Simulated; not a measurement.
All-electron atom: the nobelium ion No76+ in [Ar] 3d8. All-electron calculation, scalar-relativistic Kohn-Sham, BLYP, spin-polarised, spherical densities, finite nucleus; open shells are filled with parallel spins first (spin-orbit coupling, left out, can overturn this in heavy ions); Fermi nuclear charge, rms radius 5.9 fm (estimated from 0.836 A^(1/3) + 0.57 fm). Program: a radial shooting solver on a logarithmic mesh with Libxc functionals.

Normalised radial functions P(r) = r R(r), r in bohr:

```
   r/bohr * 3s down, o 3p down (the largest magnitude, 3.24, reaches the edge; | marks zero, & curves that meet)
 0.001298                             o       *
  0.00144                             o       *
 0.001598                             |o      *
 0.001787                             |o       *
 0.001983                             |o       *
 0.002218                             |o        *
 0.002461                             |o        *
 0.002731                             |o        *
 0.003055                             | o       *
 0.003389                             | o        *
 0.003791                             | o        *
 0.004207                             | o        *
 0.004668                             |  o       *
 0.005221                             |  o      *
 0.005793                             |   o     *
 0.006479                             |   o    *
  0.00719                             |    o  *
 0.007978                             |     o*
 0.008923                             |     *o
 0.009901                             |    *  o
  0.01107                             |  *     o
  0.01229                             |*        o
  0.01363                            *|          o
  0.01525                         *   |           o
  0.01692                       *     |            o
  0.01878                     *       |             o
    0.021                  *          |              o
   0.0233                *            |               o
  0.02607              *              |               o
  0.02892             *               |               o
  0.03209             *               |              o
   0.0359              *              |            o
  0.03983               *             |          o
  0.04455                  *          |        o
  0.04943                      *      |    o
  0.05485                           * |o
  0.06135                         o   |  *
  0.06808                    o        |        *
  0.07614               o             |              *
  0.08449           o                 |                   *
  0.09375       o                     |                       *
   0.1049    o                        |                         *
   0.1164   o                         |                          *
   0.1301    o                        |                         *
   0.1444     o                       |                      *
   0.1602        o                    |                   *
   0.1792            o                |              *
   0.1989                o            |          *
   0.2224                    o        |       *
   0.2468                       o     |    *
   0.2739                         o   |  *
   0.3063                           o |*
   0.3399                            o|*
   0.3802                             &
   0.4218                             &
```

3s down: eigenvalue -12878.6 eV, 2 radial nodes at r = 0.0129, 0.0574 bohr, <r> = 0.123 bohr, 90 % of the charge inside 0.180 bohr. 3p down: eigenvalue -11226.1 eV, 1 radial node at r = 0.0560 bohr, <r> = 0.128 bohr, 90 % of the charge inside 0.191 bohr.

Cost: the calculation behind this needed 0.18 s on one thread (processor not recorded).
